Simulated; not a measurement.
Reaction (formal exchange of groups at the Al–C bond): `[CH3][AlH][Se]C` + `F/C=C(\F)Br` → `C[Se][AlH][F]` + `C/C(Br)=C\F`

Program: an electronic-structure code. Geometries: PBE0-D4/def2-TZVP. ΔE: electronic, gas phase. CBS: MP2 limit from def2 TZ/QZ plus the TZ coupled-cluster correction, frozen cores. Double bonds are as drawn, so ΔE can hold a change between cis and trans. DFT in def2-TZVPP. For Br, Se outer-core shells are correlated without core-valence functions, which leaves a few kJ/mol of doubt a bond. Scalar relativity is left out up to krypton. Each species was taken in one conformer, which may not be the lowest.

`[CH3][AlH][Se]C`:

```xyz
11

C     1.580   -0.740   -0.059
Al    0.864    0.819   -0.986
Se   -1.313    1.512   -0.632
C    -1.914    0.140    0.639
H     2.033   -0.440    0.893
H     0.813   -1.485    0.170
H     2.364   -1.225   -0.647
H     1.696    1.714   -1.994
H    -1.199    0.026    1.449
H    -2.865    0.485    1.041
H    -2.059   -0.807    0.126
```

`F/C=C(\F)Br`:

```xyz
6

F     0.682   -1.339   -1.067
C     0.621   -0.348   -0.183
C    -0.530    0.239    0.104
F    -1.669   -0.115   -0.458
Br   -0.666    1.632    1.335
H     1.561   -0.069    0.269
```

`C[Se][AlH][F]`:

Cartesian coordinates in Å:
```
C -0.486 -0.266 -1.322
Se -0.169 1.397 -0.321
Al 0.583 0.389 1.593
F 1.026 1.341 2.863
H 0.124 -0.238 -2.222
H -0.221 -1.138 -0.727
H -1.541 -0.307 -1.583
H 0.685 -1.178 1.718
```

`C/C(Br)=C\F`:

Z-matrix (Å, degrees):
```
C
C 1 1.483
H 1 1.093 2 110.7
H 1 1.093 2 110.7 3 -119.2
H 1 1.091 2 110.1 3 120.4
Br 2 1.890 1 116.6 3 59.6
C 2 1.323 1 126.5 3 -120.4
F 7 1.338 2 120.9 1 -0.0
H 7 1.082 2 125.7 1 180.0
```

```json
{"level": "PBE-D4", "ΔE (kJ/mol)": "-237.8"}
{"level": "r2SCAN-D4", "ΔE (kJ/mol)": "-249.4"}
{"level": "B2PLYP", "ΔE (kJ/mol)": "-261.3"}
{"level": "PBE", "ΔE (kJ/mol)": "-237.5"}
{"level": "CCSD/def2-TZVPP", "ΔE (kJ/mol)": "-263.8"}
{"level": "CCSD(T)/def2-TZVPP", "ΔE (kJ/mol)": "-261.7"}
{"level": "SCS-MP2/def2-QZVPP", "ΔE (kJ/mol)": "-274.3"}
{"level": "HF/CBS(def2)", "ΔE (kJ/mol)": "-268.7"}
```

Problem. What does CCSD(T)/CBS give? (Best estimate.)

Solution. The program gave: -266.6 kJ/mol. The listed levels differ from it by 28.8, 17.2, 5.3, 29.1, 2.8, 4.9, -7.7, -2.1 kJ/mol.

Largest T1 diagnostic among the species: 0.011.

From PBE to PBE0 (25 % exact exchange), in def2-TZVPP and without D4, ΔE moves by −8.7 kJ/mol.

CCSD(T)/CBS has its own doubt, a few kJ/mol and more with outer-core shells, so smaller differences from it don't rank the levels.

Wall-clock times of runs on species here (6 to 11 atoms): PBE-D4/def2-TZVPP single point (4 runs), 1.6 to 4.7 s each on 2 to 4 threads; PBE0-D4/def2-TZVPP single point (4 runs), 2 to 6.5 s each on 2 to 4 threads; r2SCAN-D4/def2-TZVPP single point (4 runs), 3.1 to 11 s each on 2 to 4 threads; PBE0-D4/def2-TZVP relaxation (4 runs), 15 s to 1.9 min each on 2 to 4 threads; PBE0-D4/def2-TZVP vibrational analysis (3 runs), 75 s to 2.9 min each on 4 threads; CCSD(T)/def2-TZVPP single point (4 runs), 56 s to 4.1 min each on 2 to 4 threads. The processor was Arm Neoverse V1 (where recorded). Some hosts were shared with other jobs. The program was a development build.
